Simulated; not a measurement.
Reactions of C2H9BSi, SMILES `B[SiH](C)C`.

Gas-phase electronic energies from the program, PBE0-D4/def2-TZVP geometries. CCSD(T)/CBS is the MP2 limit (def2-TZVPP, def2-QZVPP) plus CCSD(T) − MP2 in def2-TZVPP, frozen cores. This one scheme is used for every species. For Br, Ga, Ge outer-core shells are correlated without core-valence functions, which leaves a few kJ/mol of doubt a bond. Scalar relativity is left out up to krypton. Each species was taken in one conformer, which may not be the lowest.

Question: Order these by ΔE at CCSD(T)/CBS, lowest first. (An estimate is asked.)
A. `B[SiH](C)C` + `BO` → `BO[SiH](C)C` + BH₃
B. `B[SiH](C)C` + `S[SiH2]Cl` → `C[SiH](C)S[SiH2]Cl` + BH₃
C. `B[SiH](C)C` + `NC(O)O` → `COC(N)O` + `B[SiH2]C`
D. `B[SiH](C)C` + `C[SiH](O)Br` → `BO[SiH](C)Br` + `C[SiH2]C`
E. `B[SiH](C)C` + `S[CH2][GeH3]` → `BS[CH2][GeH3]` + `C[SiH2]C`
F. `B[SiH](C)C` + `[SiH3][BH][GaH2]` → `B[SiH](C)B[SiH3]` + `[CH3][GaH2]`
G. `B[SiH](C)C` + `NCC[SiH2]F` → `C[SiH](C)[SiH2]F` + `BCCN`
H. `B[SiH](C)C` + `C#CC` → `C#CCC` + `B[SiH2]C`

Answer: D (-39.5 kcal/mol), E (-32.9 kcal/mol), A (-28.7 kcal/mol), B (-24.3 kcal/mol), G (-4.0 kcal/mol), F (+2.8 kcal/mol), H (+9.7 kcal/mol), C (+20.7 kcal/mol).

Largest T1 diagnostic: 0.015, for `B[SiH](C)B[SiH3]`.

Wall times of runs on species here: PBE0-D4/def2-TZVP vibrational analysis (15 runs), 3.5 s to 6.3 min each. They ran on 2 to 4 threads of various AMD EPYC and Arm Neoverse processors (where recorded). Some shared hosts; development build.
